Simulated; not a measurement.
A CCSD(T) single point on C3H9Al, SMILES `C[CH2][AlH][CH3]`.

```yaml
crystal:
  periodic: [false, false, false]
  atoms:
    - {symbol: C, position_ang: [-0.971030, 1.309656, -0.736327]}
    - {symbol: C, position_ang: [-0.190149, 1.221748, 0.573584]}
    - {symbol: Al, position_ang: [0.735392, -0.468448, 0.943294]}
    - {symbol: C, position_ang: [0.677632, -1.988648, -0.284209]}
    - {symbol: H, position_ang: [-0.323401, 1.155665, -1.604096]}
    - {symbol: H, position_ang: [-1.754227, 0.548296, -0.791916]}
    - {symbol: H, position_ang: [-1.457626, 2.281289, -0.866990]}
    - {symbol: H, position_ang: [0.559145, 2.024078, 0.625293]}
    - {symbol: H, position_ang: [-0.852571, 1.425544, 1.426564]}
    - {symbol: H, position_ang: [1.564875, -0.601527, 2.300264]}
    - {symbol: H, position_ang: [0.095165, -1.795478, -1.188338]}
    - {symbol: H, position_ang: [0.248640, -2.868083, 0.209123]}
    - {symbol: H, position_ang: [1.688554, -2.278792, -0.591446]}
basis:
  gaussian: {orbitals: def2-SVP}
correlation: {method: ccsd_t}
```

```sh
$ dft run in.yaml --threads 4 --pin off --events-out ev --progress --plain
```

The program prints (abridged):

```
Functional definition: HF
1066 factors; integrals over basis functions are off by at most 1.4e-3 eV
mean field evaluation 1: about -9809.1845 eV, gradient 3.3e1 eV
mean field evaluation 2: about -9809.1884 eV, gradient 3.3e1 eV
mean field evaluation 4: about -9812.2691 eV, gradient 2.9e0 eV
mean field evaluation 8: about -9812.3024 eV, gradient 6.7e-5 eV
mean field -9812.30242533 eV, -360.5954631136 hartree, gradient 1.8e-6 eV, S^2 0.000000; 0 other end points of the search recorded, 0 dependent functions left out
8 core orbitals not correlated: weight in the atoms' cores, before any rotation towards them, 1.000 or more for the frozen orbitals, at most 0.000 for the correlated occupied ones
reference -9812.30242533 eV, -360.5954631136 hartree; 12, 12 occupied and 85, 85 virtual orbitals, 1066 factors
second order -13.74537147 eV of doubles, -0.00000000 eV of singles
cycle   1  -14.88967202 eV  change    -1.1e0 eV  update   7.7e-2
cycle   2  -15.31804641 eV  change   -4.3e-1 eV  update   2.4e-2
cycle   3  -15.36178174 eV  change   -4.4e-2 eV  update   6.9e-3
cycle   4  -15.36185948 eV  change   -7.8e-5 eV  update   2.0e-3
cycle   5  -15.36171282 eV  change    1.5e-4 eV  update   5.8e-4
cycle   6  -15.36161484 eV  change    9.8e-5 eV  update   1.7e-4
cycle   7  -15.36159739 eV  change    1.7e-5 eV  update   5.0e-5
cycle   8  -15.36159398 eV  change    3.4e-6 eV  update   1.8e-5
perturbative correction -0.41814491 eV, -0.0153665419 hartree
Total energy: -9828.08216422 eV, -361.1753578218 hartree
```

Hardware: 4 threads of a server CPU on a shared host. Wall time 2.9 s, peak host memory 0.48 GiB.

Correlation energy per correlated electron: -0.657 eV. T1 diagnostic: 0.0082.

Hardware for the timed runs behind this: 4 threads of Intel Xeon at 2.8 GHz. The machines were shared with other jobs. The program was a development build.
